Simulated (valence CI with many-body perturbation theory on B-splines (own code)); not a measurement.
Fm XIX: electric-dipole lines

Calculated by relativistic CI+MBPT: four valence electrons over a frozen Dirac-Fock core [Xe] 4f14 5d10, a basis of 8 s, 8 p, 9 d, 9 f, 6 g, 3 h, 2 i functions for each j, with the one-electron correlation potential Σ1, the two-electron term Σ2, the three-electron term Σ3, Breit, model QED; selected CI, second order for the rest, scaled by the run's own slope (own B-spline code, finite nucleus).

No measured levels were compared; by estimate terms of the open shell hold to a few per cent of their energy, and close levels can change places; configurations with another count of f electrons can be misplaced by thousands of cm⁻¹. Core correlation moves these levels by up to 16000 cm⁻¹, and in measured spectra 5 to 20 % of such shifts remained as error; rates that hang on mixing are uncertain with them.

Lines 51 to 100 of 212 in falling wavelength, among levels below 260910 cm⁻¹, chosen from the strongest by gf and those to the six lowest levels. Wavelengths and rates use the calculated energies, so an error of 2000 cm⁻¹ moves a line at 53.65 nm by 1.1 % and its rate by three times that or more. Electric multipoles are in the length gauge, E1 and E2 with the static RPA response of the core. Weak lines are less certain than strong ones. Lines between different terms over intervals too small for the method are left out, as are lines whose strength nearly cancels. Where a level lies close to another of its J and parity, the split of strength between their lines is uncertain. The highest levels of a list are the least certain.

Levels are named by their leading jj configuration (3d3/2^4 stands for four electrons in 3d with j = 3/2), which in mixed levels can hold well under half, so a name can repeat and another be missing. Letters in brackets count levels of one name in rising energy.

```tsv
λ vac (nm)	Upper	Lower	A (s⁻¹)	S (a.u.) with core polarisation	S without
53.65	(5f5/2^2 5f7/2 6s) J=4 [a]	(5f5/2 5f7/2 6s^2) J=3	9.68e+06	6.64e-03	9.79e-03
53.54	(5f5/2^2 5f7/2 6s) J=5 [a]	(5f5/2 5f7/2 6s^2) J=5	2.23e+05	1.86e-04	2.73e-04
53.48	(5f5/2^2 5f7/2 6s) J=4 [a]	(5f5/2 5f7/2 6s^2) J=4	2.71e+06	1.84e-03	2.71e-03
53.41	(5f5/2 5f7/2^2 6s) J=5 [b]	(5f7/2^2 6s^2) J=4	3.00e+06	2.48e-03	3.66e-03
53.37	(5f5/2^2 5f7/2 6s) J=3 [d]	(5f5/2 6s^2 6p1/2) J=3	5.30e+06	2.78e-03	4.09e-03
53.22	(5f5/2^2 5f7/2 6s) J=3 [a]	(5f5/2 5f7/2 6s^2) J=3	1.92e+05	9.99e-05	1.44e-04
53.20	(5f5/2 5f7/2^2 6s) J=2	(5f5/2 6s^2 6p1/2) J=3	8.93e+06	3.32e-03	4.92e-03
53.15	(5f5/2^2 5f7/2 6s) J=1 [a]	(5f5/2^2 6s^2) J=0	4.44e+06	9.87e-04	1.44e-03
53.11	(5f5/2^2 5f7/2 6s) J=3 [c]	(5f5/2 5f7/2 6s^2) J=2	1.66e+07	8.61e-03	1.27e-02
53.09	(5f5/2^3 6s) J=5	(5f5/2^2 6s^2) J=4	3.24e+06	2.63e-03	3.86e-03
53.06	(5f5/2^2 5f7/2 6s) J=3 [a]	(5f5/2 5f7/2 6s^2) J=4	9.20e+05	4.75e-04	6.95e-04
52.84	(5f5/2^2 6s 6p1/2) J=5	(5f7/2^2 6s^2) J=4	2.65e+06	2.12e-03	3.13e-03
52.74	(5f5/2^2 6s 6p1/2) J=3 [c]	(5f5/2 6s^2 6p1/2) J=2	7.74e+06	3.92e-03	5.73e-03
52.70	(5f5/2^3 6s) J=1	(5f5/2^2 6s^2) J=2	5.47e+07	1.18e-02	1.74e-02
52.60	(5f5/2 5f7/2^2 6s) J=6 [b]	(5f7/2^2 6s^2) J=6	1.24e+07	1.16e-02	1.71e-02
52.53	(5f5/2^2 5f7/2 6s) J=1 [c]	(5f5/2 5f7/2 6s^2) J=1	9.03e+06	1.94e-03	2.84e-03
52.47	(5f5/2 5f7/2^2 6s) J=2	(5f5/2 5f7/2 6s^2) J=1	6.50e+06	2.32e-03	3.40e-03
52.18	(5f5/2^2 5f7/2 6s) J=1 [b]	(5f5/2 5f7/2 6s^2) J=2	2.32e+07	4.87e-03	7.13e-03
52.10	(5f5/2^2 5f7/2 6s) J=5 [b]	(5f5/2 5f7/2 6s^2) J=4	6.94e+06	5.33e-03	7.87e-03
51.97	(5f5/2^2 5f7/2 6s) J=4 [d]	(5f7/2^2 6s^2) J=4	5.64e+06	3.52e-03	5.17e-03
51.96	(5f5/2^2 5f7/2 6s) J=4 [a]	(5f5/2 5f7/2 6s^2) J=5	8.61e+04	5.36e-05	8.06e-05
51.84	(5f5/2^3 6s) J=2 [a]	(5f5/2^2 6s^2) J=2	2.90e+07	9.96e-03	1.46e-02
51.83	(5f5/2^2 6s 6p1/2) J=3 [a]	(5f5/2 6s^2 6p1/2) J=3	1.14e+07	5.47e-03	7.68e-03
51.74	(5f5/2 5f7/2^2 6s) J=5 [a]	(5f5/2 5f7/2 6s^2) J=6	5.73e+06	4.31e-03	6.37e-03
51.59	(5f5/2^2 6s 6p1/2) J=2 [b]	(5f5/2 6s^2 6p1/2) J=2	2.02e+07	6.84e-03	9.77e-03
51.41	(5f5/2^2 5f7/2 6s) J=6 [c]	(5f5/2 5f7/2 6s^2) J=6	3.58e+07	3.12e-02	4.59e-02
51.39	(5f5/2^2 5f7/2 6s) J=4 [b]	(5f5/2 5f7/2 6s^2) J=3	5.08e+06	3.06e-03	4.52e-03
51.34	(5f5/2 5f7/2^2 6s) J=5 [c]	(5f7/2^2 6s^2) J=6	6.36e+06	4.67e-03	6.90e-03
51.24	(5f5/2^2 5f7/2 6s) J=4 [b]	(5f5/2 5f7/2 6s^2) J=4	9.00e+06	5.38e-03	7.91e-03
51.04	(5f5/2^2 6s 6p1/2) J=4 [a]	(5f5/2 5f7/2 6s^2) J=3	3.68e+04	2.17e-05	3.26e-05
50.98	(5f5/2^2 5f7/2 6s) J=2 [d]	(5f5/2 6s^2 6p1/2) J=3	8.88e+06	2.90e-03	4.33e-03
50.89	(5f5/2^2 6s 6p1/2) J=4 [a]	(5f5/2 5f7/2 6s^2) J=4	1.01e+05	5.93e-05	8.73e-05
50.65	(5f5/2^2 5f7/2 6s) J=5 [b]	(5f5/2 5f7/2 6s^2) J=5	2.17e+06	1.53e-03	2.25e-03
50.62	(5f5/2 5f7/2^2 6s) J=4 [b]	(5f5/2 6s^2 6p1/2) J=3	2.18e+06	1.26e-03	1.77e-03
50.56	(5f5/2 5f7/2^2 6s) J=4 [b]	(5f7/2^2 6s^2) J=4	1.53e+07	8.80e-03	1.30e-02
50.52	(5f5/2^2 6s 6p1/2) J=4 [b]	(5f5/2 6s^2 6p1/2) J=3	7.33e+06	4.20e-03	5.88e-03
50.46	(5f5/2^2 6s 6p1/2) J=4 [b]	(5f7/2^2 6s^2) J=4	2.74e+06	1.56e-03	2.31e-03
50.40	(5f5/2^2 5f7/2 6s) J=2 [b]	(5f5/2 5f7/2 6s^2) J=3	5.39e+04	1.70e-05	2.60e-05
50.39	(5f5/2 5f7/2^2 6s) J=2	(5f5/2 5f7/2 6s^2) J=2	1.01e+07	3.20e-03	4.71e-03
50.32	(5f5/2^2 5f7/2 6s) J=2 [d]	(5f5/2 5f7/2 6s^2) J=1	3.21e+07	1.01e-02	1.48e-02
50.27	(5f5/2^2 5f7/2 6s) J=1 [b]	(5f5/2^2 6s^2) J=0	6.09e+06	1.14e-03	1.66e-03
50.24	(5f5/2^2 5f7/2 6s) J=4 [c]	(5f5/2 5f7/2 6s^2) J=3	1.15e+07	6.50e-03	9.55e-03
50.09	(5f5/2^2 5f7/2 6s) J=4 [c]	(5f5/2 5f7/2 6s^2) J=4	1.19e+05	6.65e-05	9.48e-05
50.07	(5f5/2 5f7/2^2 6s) J=0	(5f5/2 5f7/2 6s^2) J=1	3.16e+07	1.96e-03	2.87e-03
50.04	(5f5/2^3 6s) J=2 [b]	(5f5/2^2 6s^2) J=2	4.86e+06	1.50e-03	2.22e-03
49.95	(5f5/2^2 5f7/2 6s) J=5 [c]	(5f5/2 5f7/2 6s^2) J=6	2.32e+06	1.57e-03	2.31e-03
49.84	(5f5/2^2 5f7/2 6s) J=4 [b]	(5f5/2 5f7/2 6s^2) J=5	1.94e+05	1.06e-04	1.56e-04
49.82	(5f5/2^2 5f7/2 6s) J=3 [b]	(5f5/2 5f7/2 6s^2) J=3	2.28e+07	9.74e-03	1.43e-02
49.81	(5f5/2 5f7/2 6s 6p1/2) J=5	(5f7/2^2 6s^2) J=4	3.24e+06	2.18e-03	3.19e-03
49.78	(5f5/2^2 5f7/2 6s) J=7 [c]	(5f5/2 5f7/2 6s^2) J=6	1.65e+06	1.50e-03	2.21e-03
```

Time and hardware: the calculation behind this took 8.3 min of wall time on one thread of Intel Xeon at 2.3 GHz. The host was shared, so the time is rough.
